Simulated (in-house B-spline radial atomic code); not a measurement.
Removing one electron from Fr85+

Closed shell 1s2. Computed with a B-spline radial code for spherical atoms: Koopmans values of Dirac-Hartree-Fock plus a diagonal self-energy, in second order or with its direct term screened (direct RPA, with the hole-particle interaction, or full time-dependent Hartree-Fock), linearised in energy; no-pair Dirac-Coulomb Hamiltonian, finite nucleus. Shifts add to the Koopmans value (the ΔSCF shift is orbital relaxation alone); the final value takes TDHF screening with Breit and QED.

Command:
```bash
python run_mb.py task.json out
```
Settings (nuclear radius in fm, box in bohr, cutoff in hartree):
```
basis_form          2
Z                   87
core_configuration  1s2
rms_radius          5.6951
mass_number         223
speed_of_light      137.036
box_radius          1.763
lmax                7
intervals           55
virtual_cutoff      30276.0
```

Time taken, with all properties: 0.4 s on 1 thread of Intel(R) Xeon(R) Platinum 8488C, on a shared host.

Energies in eV:

| subshell | Koopmans | ΔSCF shift | second order | direct RPA | hole-particle | TDHF | Breit + QED | final |
| --- | --- | --- | --- | --- | --- | --- | --- | --- |
| 1s1/2 | 114304.99 | -2.329 | ? | ? | ? | ? | ? | ? |

Problem. What does the self-energy do to 1s1/2?

Solution. It shifts the removal energy by -0.940 eV in second order, -0.903 with direct RPA, -0.944 with the hole-particle term and -0.952 with TDHF screening (quasi-particle weight 1.000); Breit and QED add -487.592 eV. The final value is 113816.45 eV, against 113821.9 ± 0.5 eV (NIST, tabulated theory). Recoil and two-electron QED terms are left out.
